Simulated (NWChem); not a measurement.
Species: AlH5SO; SMILES of its parts S.[OH][AlH2]

```xyz
8

Al     0.6822    -0.9444    -0.0096
H      1.4593    -1.0821    -1.3962
H      1.4341    -0.8770     1.3917
O     -0.9768    -1.4564     0.0501
H     -1.3720    -2.0004    -0.6333
S     -0.0783     1.5726    -0.0574
H     -1.3029     0.9946    -0.0034
H     -0.0194     1.7308     1.2835
```
Atoms are numbered in this order, from 1.

Computed with NWChem. Pople sets run with spherical d functions. Medium grid unless said otherwise, to which SCAN and Minnesota functionals are sensitive. The geometry was optimised at PBE0/def2-SVP. Hybrids' shares of exact exchange are those that their runs print; pure functionals count as 0. The functionals differ in more than this share.

```
row            share of exact exchange  orbital gap (eV)
-------------  -----------------------  ----------------
PBE/6-31G*                        0.00              4.80
BLYP/6-31G*                       0.00              4.79
B3LYP/6-31G*                      0.20              6.76
PBE0/6-31G*                       0.25          withheld
M06-2X/6-31G*                     0.54              9.44
```

### Question
Fit a straight line of the last column on the one before it, predict the withheld value, and compare with the run.

### Answer

1. Means of the 4 shown rows: x = 0.185, y = 6.447. Slope Σ(x − x̄)(y − ȳ)/Σ(x − x̄)² = 1.678/0.1947 = 8.621; intercept 4.853.
2. The shown rows scatter about the line by 0.106 (root mean square); the largest residual is +0.18, at B3LYP/6-31G*.
3. At x = 0.25 (PBE0/6-31G*; inside the shown range) the line gives 7.01.
4. The run gives 7.24, +0.23 from the line, 2.2 times the scatter.
